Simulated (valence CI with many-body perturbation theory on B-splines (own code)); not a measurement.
# Lv CX in brief

Computed by configuration interaction combined with many-body perturbation theory (CI+MBPT): five valence electrons over a frozen Dirac-Fock core [He], radial functions for each j: 9 s, 9 p, 8 d, 6 f, 3 g, 1 h, with the one-electron correlation potential Σ1, the two-electron term Σ2, the three-electron term Σ3, Breit, model QED; selected CI, second order for the rest (own B-spline code, finite nucleus).

The last digits are not significant, and no measured levels were compared; by estimate large intervals hold to a few tenths of a per cent, small ones and those within an open d or f shell to about a per cent. Among the levels kept, up to 1400 cm⁻¹ of a level comes from second order outside the variational space, and about a tenth of that is noise between levels of different J, which matters for small intervals. The start configuration was taken from a lighter ion of the sequence.

Levels are named by their leading jj configuration (3d3/2^4 stands for four electrons in 3d with j = 3/2), which in mixed levels can hold well under half, so a name can repeat and another be missing.

Rates and lifetimes use the calculated energies. Strong lines usually hold to 10 to 20 %, long lifetimes can be off by a factor of two.

**Question.** What is the ground level?

**Answer.** (2s^2 2p1/2^2 2p3/2) J=3/2, composition 50 % 2s2.2p3 2P° + 28 % 2s2.2p3 2D° + 22 % 2s2.2p3 4S°, g = 1.244.

**Question.** What are the static dipole polarisabilities of the lowest levels?

**Answer.** (2s^2 2p1/2^2 2p3/2) J=3/2 3.73e-06 (tensor 3.4e-07) bohr³, of which the core gives 1.75e-08.

**Question.** Among levels below 36837 eV, which E1 lines absorb most strongly from the ground level?

**Answer.** to (2s^2 2p1/2^2 3d5/2) J=5/2 at 0.04934 nm, f = 0.520; to (2s 2p1/2^2 2p3/2^2) J=3/2 at 0.08581 nm, f = 0.327; to (2s 2p1/2^2 2p3/2 3p1/2) J=5/2 at 0.03603 nm, f = 0.138.

**Question.** How well does LS coupling describe the low levels?

**Answer.** Among the lowest 20 levels the leading LS term, summed over configurations, holds 61 % on average. For single configurations the figures are 61 % in LS and 100 % in jj coupling. Terms mix most in the J = 3/2 level at 24213 eV, where the leading one holds 37 %.

**Question.** What is the ionisation energy?

**Answer.** 43805 eV.

Cost: the run behind this needed 2.6 min of wall time on one thread of AMD EPYC 7R43 (Zen 3). The host was shared, so the time is rough.
